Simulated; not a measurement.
U V, 88 electrons, occupied as [Rn] 5f2 (the NIST ground configuration).

All-electron calculation, Dirac Kohn-Sham, BLYP, spin-unpolarised, spherical densities, point nucleus; open shells fill j = l - 1/2 first. Program: a radial shooting solver on a logarithmic mesh with Libxc functionals.

Energy parts (eV):
| part | energy |
|---|---|
| total | -764141.54 |
| kinetic | 937940.78 |
| electron-nucleus | -1970616.45 |
| Hartree | 281562.64 |
| exchange-correlation | -13028.51 |

Orbitals (lengths in bohr, moments of r in powers of bohr; <r^-3> diverges for s and p1/2; r(max) is where P^2 peaks):
| orbital | occ. | eigenvalue (eV) | <r^-3> | <r> | r(max) |
|---|---|---|---|---|---|
| 1s1/2 | 2 | -115882.8 | - | 0.01364 | 0.008110 |
| 2s1/2 | 2 | -21672.41 | - | 0.05648 | 0.04851 |
| 2p1/2 | 2 | -20894.11 | - | 0.04576 | 0.03463 |
| 2p3/2 | 4 | -17063.37 | 35340 | 0.05599 | 0.04357 |
| 3s1/2 | 2 | -5498.837 | - | 0.1471 | 0.1369 |
| 3p1/2 | 2 | -5146.316 | - | 0.1382 | 0.1268 |
| 3p3/2 | 4 | -4263.654 | 8763 | 0.1566 | 0.1446 |
| 3d3/2 | 4 | -3707.644 | 1559 | 0.1351 | 0.1112 |
| 3d5/2 | 6 | -3528.685 | 1200 | 0.1405 | 0.1159 |
| 4s1/2 | 2 | -1429.209 | - | 0.3199 | 0.3049 |
| 4p1/2 | 2 | -1270.650 | - | 0.3183 | 0.3009 |
| 4p3/2 | 4 | -1040.496 | 2310 | 0.3549 | 0.3354 |
| 4d3/2 | 4 | -788.6332 | 385.5 | 0.3517 | 0.3231 |
| 4d5/2 | 6 | -746.3389 | 288.7 | 0.3626 | 0.3331 |
| 4f5/2 | 6 | -415.3944 | 71.17 | 0.3520 | 0.2834 |
| 4f7/2 | 8 | -404.3763 | 66.61 | 0.3575 | 0.2877 |
| 5s1/2 | 2 | -346.9571 | - | 0.6671 | 0.6338 |
| 5p1/2 | 2 | -285.4632 | - | 0.6942 | 0.6524 |
| 5p3/2 | 4 | -230.8701 | 546.3 | 0.7730 | 0.7242 |
| 5d3/2 | 4 | -140.9907 | 75.40 | 0.8652 | 0.7830 |
| 5d5/2 | 6 | -132.8619 | 55.73 | 0.8928 | 0.8066 |
| 6s1/2 | 2 | -83.5491 | - | 1.445 | 1.340 |
| 6p1/2 | 2 | -65.1419 | - | 1.594 | 1.455 |
| 6p3/2 | 4 | -55.2636 | 97.04 | 1.791 | 1.632 |
| 5f5/2 | 2 | -39.7204 | 6.592 | 1.321 | 1.034 |
| 5f7/2 | 0 | -38.7505 | 6.060 | 1.348 | 1.053 |

The highest occupied level is 5f5/2 at -39.720 eV. For comparison, the ionisation energy in NIST's Atomic Spectra Database is 46 eV (theoretical). In exact Kohn-Sham theory the highest level is minus the ionisation energy, but local and semilocal functionals leave it too shallow, through self-interaction and a potential that decays too fast; potentials with the right tail come closer.

Beside tabulated values, note that spin-unpolarised runs miss the spin-polarisation part of the exchange energy of open shells.

Timing: the run behind this took 0.35 s of wall time on one thread (processor not recorded).
